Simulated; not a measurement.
Results of a calculation; reference values are marked as such.
All-electron atom: Pd XXX in [He] 2s2 2p4 3s2 3p5 4p2 (not the ground configuration). Level of theory: Dirac Kohn-Sham, OLYP, spin-unpolarised, spherical densities, finite nucleus; open shells fill j = l - 1/2 first; Fermi nuclear charge, rms radius 4.5318 fm (a radial shooting solver on a logarithmic mesh with Libxc functionals).

Normalised radial functions P(r) = r R(r) (large component), r in bohr:

r,4p1/2
0.003585,0.0178
0.004042,0.0213
0.004557,0.0257
0.005138,0.0309
0.005793,0.0373
0.006531,0.0450
0.007364,0.0543
0.008303,0.0655
0.009362,0.0789
0.01047,0.0939
0.01181,0.1128
0.01331,0.1353
0.01501,0.1617
0.01692,0.1925
0.01908,0.2280
0.02151,0.2685
0.02426,0.3140
0.02735,0.3642
0.03083,0.4183
0.03477,0.4749
0.0392,0.5318
0.0442,0.5857
0.04943,0.6296
0.05574,0.6646
0.06284,0.6807
0.07085,0.6704
0.07989,0.6261
0.09007,0.5410
0.1016,0.4101
0.1145,0.2326
0.1291,0.0137
0.1456,-0.2337
0.1641,-0.4879
0.1851,-0.7183
0.2086,-0.8882
0.2334,-0.9578
0.2631,-0.9058
0.2967,-0.7053
0.3345,-0.3626
0.3771,0.0864
0.4252,0.5768
0.4794,1.0267
0.5406,1.3563
0.6095,1.5086
0.6872,1.4657
0.7748,1.2583
0.8736,0.9582
0.9771,0.6665
1.102,0.3994
1.242,0.2083
1.401,0.0931
1.579,0.0347
1.78,0.0106
2.007,0.0026

4p1/2: eigenvalue -917.13 eV, 2 radial nodes at r = 0.130, 0.369 bohr, <r> = 0.631 bohr, 90 % of the charge inside 0.897 bohr.

Time and hardware: the run behind this needed 0.04 s of wall time on one thread (processor not recorded).
